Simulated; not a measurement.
Initial-state core-level shifts of the fermium ion Fm2+ when its valence configuration changes from [Rn] 5f12. Calculated with a radial shooting solver on a logarithmic mesh with Libxc functionals: Dirac Kohn-Sham, LDA (Slater exchange, Perdew-Wang correlation), spin-unpolarised, spherical densities, finite nucleus; open shells fill j = l - 1/2 first; Fermi nuclear charge, rms radius 5.89 fm (estimated from 0.836 A^(1/3) + 0.57 fm). Shifts are changes of the shell-averaged eigenvalues in eV (positive: less bound); the change of the density at the nucleus, which sets a Mossbauer isomer shift, is in e/bohr^3, on a base of 1.212e+07.

[
 {"valence": "5f11.5 7s0.5", "2p": "-3.431", "3p": "-3.588", "5s": "-3.562", "6s": "-2.749", "density at nucleus": "+312"},
 {"valence": "5f10 6d2", "2p": "-10.765", "3p": "-11.563", "5s": "-11.315", "6s": "-7.400", "density at nucleus": "+379"},
 {"valence": "5f11 7s1", "2p": "-7.050", "3p": "-7.379", "5s": "-7.303", "6s": "-5.573", "density at nucleus": "+655"},
 {"valence": "5f11 6d1", "2p": "-5.213", "3p": "-5.578", "5s": "-5.496", "6s": "-3.700", "density at nucleus": "+178"},
 {"valence": "5f10.5 6d1 7p0.5", "2p": "-9.410", "3p": "-9.965", "5s": "-9.815", "6s": "-7.024", "density at nucleus": "+313"},
 {"valence": "5f10 6d1 7s0.5 7p0.5", "2p": "-13.243", "3p": "-14.005", "5s": "-13.756", "6s": "-9.865", "density at nucleus": "+676"},
 {"valence": "5f11 7p1", "2p": "-8.099", "3p": "-8.424", "5s": "-8.352", "6s": "-6.630", "density at nucleus": "+249"},
 {"valence": "5f10 6d1 7p1", "2p": "-13.750", "3p": "-14.513", "5s": "-14.265", "6s": "-10.370", "density at nucleus": "+459"},
 {"valence": "5f10 6d1 7s1", "2p": "-12.729", "3p": "-13.491", "5s": "-13.241", "6s": "-9.353", "density at nucleus": "+890"}
]

Run times: 10 timed runs behind this took 0.26 to 0.3 s of wall time each (median 0.28 s), on one thread (processor not recorded).
